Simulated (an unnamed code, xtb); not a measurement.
## Ranking isomers of C3H2FN3

4 gas-phase structures of C3H2FN3, from a drawn sample of its isomers (lower ones may exist). Each was relaxed with GFN2-xTB:

A. `Fc1cncnn1`, a singlet
B. `Fc1ccnnn1`, a singlet
C. `Fc1ncncn1`, a singlet
D. `Fc1cnnnc1`, a singlet

Question: Estimate their order in r2SCAN-D4/def2-SVP//GFN2-xTB energy at these geometries, lowest first.

Answer: Calculated order at r2SCAN-D4/def2-SVP//GFN2-xTB: C (0.0), A (145.2), B (210.7), D (236.5) kJ/mol.

Energies above the lowest of each column, in kJ/mol; the last columns are at r2SCAN-D4/def2-SVP geometries and were run for some of them only (a dash: not run or not comparable):

```
structure  GFN2-xTB  HF/STO-3G  r2SCAN-D4/def2-SVP//GFN2-xTB  r2SCAN-D4/def2-SVP  CCSD(T)/def2-SVP + ΔMP2/def2-TZVPP
        C       0.0        0.0                           0.0                 0.0                                 0.0
        A     120.6      100.2                         145.2               144.1                               138.1
        B     170.4      153.8                         210.7               206.5                               198.6
        D     181.4      167.1                         236.5                   –                                   –
```

Every level run on C puts it lowest or level with the lowest. Frequencies (r2SCAN-D4/def2-SVP) were run for A, B, C alone. ΔMP2 is the change of the MP2 energy from the smaller to the larger basis.

Over these structures GFN2-xTB departs from r2SCAN-D4/def2-SVP//GFN2-xTB by 17.7 kJ/mol on average once a common shift is removed. The r2SCAN-D4/def2-SVP//GFN2-xTB energy: about 2.2 s on a shared host (unnamed code, xtb 6.7.1).

Hardware used for the timed runs behind this: 2 threads of Arm Neoverse V1. The machines were shared with other jobs. The unnamed code was a development build.
